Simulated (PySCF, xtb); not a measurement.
C2H5AlO2, SMILES C=[CH][Al]([OH])[OH]. Other conformers were not sampled.

Harmonic wavenumbers (cm⁻¹) from GFN2-xTB (xtb 6.7.1) at its own minimum, in rising order: 96, 108, 186, 223, 235, 315, 355, 409, 423, 446, 558, 807, 917, 954, 979, 1037, 1229, 1401, 1641, 2984, 3029, 3079, 3791, 3799.

Problem. What does B3LYP-D3(BJ)/def2-SVP run with PySCF give at its own minimum? (Estimate from the structure and the level; the computed values follow.)

Solution. 78, 114, 233, 245, 263, 324, 345, 467, 479, 551, 605, 844, 928, 1002, 1003, 1062, 1271, 1421, 1648, 3095, 3118, 3186, 3943, 3948. Paired by order, the mean absolute difference is 51 cm⁻¹ and the zero-point energies are 41.5 and 43.1 kcal/mol.
